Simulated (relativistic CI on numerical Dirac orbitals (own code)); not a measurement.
**Fm³²⁺: q coefficients and field-shift factors**

Computed by Dirac-Coulomb-Breit CI, orbitals from a KLI potential per configuration, derivatives by finite differences, unscaled Slater integrals, QED left out (own radial code, finite nucleus).

Configurations in the expansion (outside the closed core [Kr] 4d10 4f14): 5s²5p⁶, 5s²5p⁵5d, 5s5p⁶5d, 5s²5p⁵5f, 5s5p⁶5f, 5p⁶5d², 5p⁵5d³, 5p⁵5d²5f. Double excitations out of closed p, d and f shells are left out; levels of such configurations are missing from the list, as are those of other unlisted configurations, and high levels can miss mixing partners.

With x = (α/α₀)² − 1 an excitation energy changes as ω = ω₀ + qx; K = 2q/ω₀ is the relative enhancement. Terms are leading LS components, so labels can repeat. The field-shift factor is F = δν/δ⟨r²⟩ for the transition from the lowest level.

Lowest level 5s²5p⁶ ¹S0.

```csv
Level,ω₀ (cm⁻¹),q (cm⁻¹),K,F (GHz/fm²)
5s²5p⁵5d ³P°0,984463,55540,0.113,73.8
5s²5p⁵5d ³P°1,1014640,64640,0.127,75.8
5s²5p⁵5d ³F°3,1029906,57850,0.112,70.7
5s²5p⁵5d ³D°2,1037511,57840,0.112,74.1
5s²5p⁵5d ³F°4,1171970,225000,0.384,94.9
5s²5p⁵5d ¹D°2,1186780,225000,0.379,101
5s²5p⁵5d ³D°3,1218062,223400,0.367,103
5s²5p⁵5d ¹P°1,1326176,244800,0.369,76.5
5s²5p⁵5d ³F°2,1966571,1.497e+06,1.52,-1150
5s²5p⁵5d ¹P°1,2077821,1.452e+06,1.4,-1100
5s²5p⁵5d ³P°2,2135380,1.666e+06,1.56,-1120
5s²5p⁵5d ³F°3,2148696,1.663e+06,1.55,-1120
5s²5p⁵5f ³D1,2454187,364300,0.297,-640
5s²5p⁵5f ³D2,2488032,332200,0.267,-388
5s²5p⁵5f ³G4,2512727,218000,0.174,200
5s²5p⁵5f ³F3,2525476,238300,0.189,120
5s²5p⁵5f ³G5,2538065,253600,0.2,210
5s²5p⁵5f ¹F3,2548131,285700,0.224,28.6
5s²5p⁵5f ³F4,2575959,252900,0.196,211
5s²5p⁵5f ¹D2,2598056,266400,0.205,92.2
5s5p⁶5d ³D1,2759283,1.531e+06,1.11,-7350
5s5p⁶5d ³D2,2766508,1.571e+06,1.14,-7550
5s5p⁶5d ³D3,2899075,1.793e+06,1.24,-7820
```

At this charge energies of transitions that change n are usually good to better than 1 %, and those within a shell (Δn = 0) to a few per cent.
